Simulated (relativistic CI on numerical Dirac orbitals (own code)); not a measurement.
**Fm⁹⁰⁺: sensitivity of the levels to the model**

Base calculation: Dirac-Coulomb-Breit CI, orbitals from a KLI potential per configuration, QED by a radiative potential, unscaled Slater integrals.

Configurations in the expansion (outside the closed core 1s2): 2s2.2p6, 2s2.2p5.3s, 2s2.2p5.3p, 2s2.2p5.3d, 2s.2p6.3s, 2s.2p6.3p, 2s2.2p5.4s, 2s.2p6.3d, 2s2.2p5.4p, 2s2.2p5.4d, 2s2.2p5.4f, 2s2.2p4.3s2, 2s2.2p4.3s.3p, 2s2.2p5.5s, 2s2.2p4.3s.3d, 2s2.2p5.5p, 2s2.2p4.3p2, 2s2.2p5.5d, 2s2.2p5.5f, 2s2.2p5.5g, 2s2.2p4.3p.3d, 2s.2p6.4s, 2s.2p5.3s2, 2s2.2p4.3d2, 2s.2p6.4p, 2s.2p6.4d, 2s.2p6.4f, 2s.2p5.3s.3p, 2s.2p5.3s.3d, 2s.2p5.3p2, 2s.2p5.3p.3d, 2s.2p6.5s, 2s.2p6.5p, 2s.2p6.5d, 2s.2p6.5f, 2s.2p6.5g. Levels of other configurations are missing.

Variants: (1) P86 correlation estimate; (2) non-relativistic limit; (3) one mean potential for all configurations. Shifts of the energy above 2s2.2p6 1S_0, in eV, for the lowest level and the first level of each name with at least 55 % of one term (blank where a level changes its place among those of its configuration and J or its character, or is not in the variant):

| Level | Base | Δ(1) | Δ(2) | Δ(3) |
| --- | --- | --- | --- | --- |
| 2s2.2p6 1S_0 | 0.0 | 0.0 | 0.0 | 0.0 |
| 2s2.2p5.3s 3P°_2 | 15027.6 | +1.2 | +1592.3 | -3.6 |
| 2s2.2p5.3s 1P°_1 | 15041.4 | +1.2 |  | -3.7 |
| 2s2.2p5.3p 3D_3 | 16950.7 | +1.2 | -165.2 | -3.4 |
| 2s2.2p5.3p 1P_1 | 16952.4 | +1.2 |  | -3.4 |
| 2s2.2p5.3p 3P_2 | 16971.9 | +1.2 |  | -3.4 |
| 2s2.2p5.3p 1S_0 | 17061.4 | +1.2 |  | -1.9 |
| 2s2.2p5.3d 3P°_0 | 17186.2 | +1.1 | -197.6 | -3.9 |
| 2s2.2p5.3d 3P°_1 | 17199.2 | +1.1 | -210.5 | -3.9 |
| 2s2.2p5.3d 3F°_4 | 17534.7 | +1.1 | -530.8 | -3.9 |
| 2s2.2p5.3d 3D°_3 | 17561.4 | +1.1 |  | -3.9 |
| 2s2.2p5.3d 1P°_1 | 17599.9 | +1.1 |  | -3.9 |
| 2s2.2p5.3s 3P°_0 | 20986.7 | +1.2 | -4366.8 | -3.1 |
| 2s2.2p5.3s 3P°_1 | 20989.3 | +1.2 |  | -3.1 |
| 2s2.2p5.3p 3D_1 | 21219.3 | +1.2 |  | -3.0 |
| 2s2.2p5.3p 3P_0 | 21307.6 | +1.2 |  | -1.9 |
| 2s.2p6.3s 3S_1 | 21783.6 | +1.2 | -4623.5 | -2.9 |
| 2s.2p6.3s 1S_0 | 21847.0 | +1.2 | -4654.9 | -2.2 |
| 2s.2p6.3p 3P°_1 | 22031.0 | +1.2 | -4703.4 | -3.0 |
| 2s.2p6.3p 3P°_0 | 22036.3 | +1.2 | -4708.7 | -3.0 |
| 2s2.2p5.4s 3P°_2 | 22097.9 | +1.4 | +321.7 | -4.9 |
| 2s2.2p5.4s 1P°_1 | 22104.3 | +1.4 |  | -4.9 |

At this charge energies of transitions that change n are usually good to better than 1 %, and those within a shell (Δn = 0) to a few per cent.

Ionisation energy from the two ground configurations alone: base 30332.9 eV. The NIST ASD value (theoretical) is 30300 eV.

LS names give the leading component of a level, which can be under half, so a name can repeat, a term be missing and a line seem to break the LS rules.

Timing: 4 timed runs behind this took 0.76 to 2.4 s of wall time each, on one thread (processor not recorded).
